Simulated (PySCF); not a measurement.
FRb, triplet, at the geometry of the source list (a higher spin typed on purpose: for a closed-shell molecule this is an excited state) (core potentials on Rb).

PySCF was given this input:
```python
from pyscf import gto, scf, dft

mol = gto.Mole()
mol.atom = '''
    Rb   -0.58730000   -0.48430000   -0.79330000
    F     0.58730000    0.48430000    0.79330000
'''
mol.basis = 'def2-svpd'
mol.ecp = {'Rb': 'def2-svpd'}
mol.spin = 2
mol.verbose = 4
mol.build()

mf = dft.UKS(mol)
mf.xc = 'wb97m_v'
mf.kernel()
```

Question: What is the computed HOMO energy (PySCF with WB97M-V/def2-SVPD)?

Answer: -3.76 eV

Question: Predict the number of basis functions from WB97M-V/def2-SVPD.

Answer: 50

Question: Predict the Mulliken (on the basis functions themselves) charges in atom order from WB97M-V/def2-SVPD.

Answer: Rb1 0.02, F2 -0.02

Question: Predict the <S^2> from WB97M-V/def2-SVPD.

Answer: 2.002

Question: Give the dipole moment at the level WB97M-V/def2-SVPD.

Answer: 1.58 D

Question: Give the nuclear repulsion energy at the level WB97M-V/def2-SVPD.

Answer: 19.4931 Eh

These values belong to the state on which the SCF converged, which isn't shown to be the lowest.
